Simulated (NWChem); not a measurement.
```json
[
 {"": "A", "SMILES": "CSB(O)O", "formula": "CH5BO2S", "geometry optimised at": "PBE-D3(BJ)/def2-SVP"},
 {"": "B", "SMILES": "NC[SiH2]N", "formula": "CH8N2Si", "geometry optimised at": "PBE0/def2-SVP"},
 {"": "C", "SMILES": "[Si@H](O)(F)CF", "formula": "CH4F2OSi", "geometry optimised at": "PBE0/def2-SVP"},
 {"": "D", "SMILES": "ClC1=C[SiH2][SiH2]1", "formula": "C2H5ClSi2", "geometry optimised at": "PBE0/def2-SVP"}
]
```

Rank by dipole moment, lowest first, as NWChem gives it at PBE/6-31G*. Flexible species stand in one conformer each, which need not be the lowest.

D (1.20 D), C (1.61 D), B (2.12 D), A (3.72 D)
